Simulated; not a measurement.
Results at the PBE0-D4/def2-TZVP geometry: LUMO energy (ωB97M-V/def2-TZVPP) 0.32 eV; LUMO energy (B3LYP/def2-TZVPP) -1.83 eV; HOMO–LUMO gap (PBE0/def2-TZVPP) 4.98 eV.

Each molecule was computed in one conformer, which needn't be the lowest.

(1) Which molecule gave them?
A. `N=C(O)CCO`
B. `BC(C)N=C=C`
C. `NC(O)SS`
D. `N[SiH](F)[SeH]`

Results:

(1) B. The others give `N=C(O)CCO`: 1.85, -0.04, 7.75; `N[SiH](F)[SeH]`: 1.97, -0.18, 7.44; `NC(O)SS`: 1.52, -0.79, 6.33.

B3LYP here is the variant with VWN-RPA as its local correlation; programs differ in this.

Wall times of runs on species here: PBE0-D4/def2-TZVP vibrational analysis (2 runs), 99 s to 6.7 min each. They ran on 4 threads (processor not recorded). Development build of the program.
